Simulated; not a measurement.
Isolated molecules relaxed with PBE0-D4/def2-TZVP; ΔE leaves out vibrations. CCSD(T)/CBS adds triple-zeta CCSD(T) − MP2 to the extrapolated MP2 energy (def2 sets, frozen cores). Functionals use def2-TZVPP. One conformer a species, not always the lowest.

Consider the redistribution: `NBO[SiH2]Cl` + `CN[SiH2]F` → `CNBN` + `F[SiH2]O[SiH2]Cl`.

```csv
level,ΔE (eV)
LDA (SPW92),-0.28
BLYP-D4,-0.30
PBE-QIDH,-0.32
r2SCANh,-0.32
r2SCAN0,-0.32
LC-ωPBE,-0.31
MP2/def2-TZVPP,-0.32
HF/CBS(def2),-0.36
```

(1) What does CCSD(T)/CBS give? (Best estimate.)

Largest T1 diagnostic among the species: 0.011.

Answers

(1) The calculation gave: -0.32 eV. The listed levels differ from it by 0.04, 0.02, 0.00, 0.00, 0.00, 0.01, 0.00, -0.04 eV.

From BLYP to BHLYP (50 % exact exchange), in def2-TZVPP and without D4, ΔE moves by −0.04 eV. Leaving LDA and LC-ωPBE aside and taking each functional with its dispersion term where it has one, the values, not all of them listed here, spread over 0.07 eV, from BHLYP-D4 to revPBE-D4.

CCSD(T)/CBS has its own doubt, a few kJ/mol and more with outer-core shells, so smaller differences from it don't rank the levels.

Wall times of runs on species here (9 to 11 atoms): revPBE-D4/def2-TZVPP single point (4 runs), 2.6 to 3.4 s each; PBE0-D4/def2-TZVP vibrational analysis (4 runs), 2.6 to 3.3 min each. They ran on 2 to 4 threads of various AMD EPYC and Arm Neoverse processors (where recorded). Some hosts were shared with other jobs. The program was a development build.
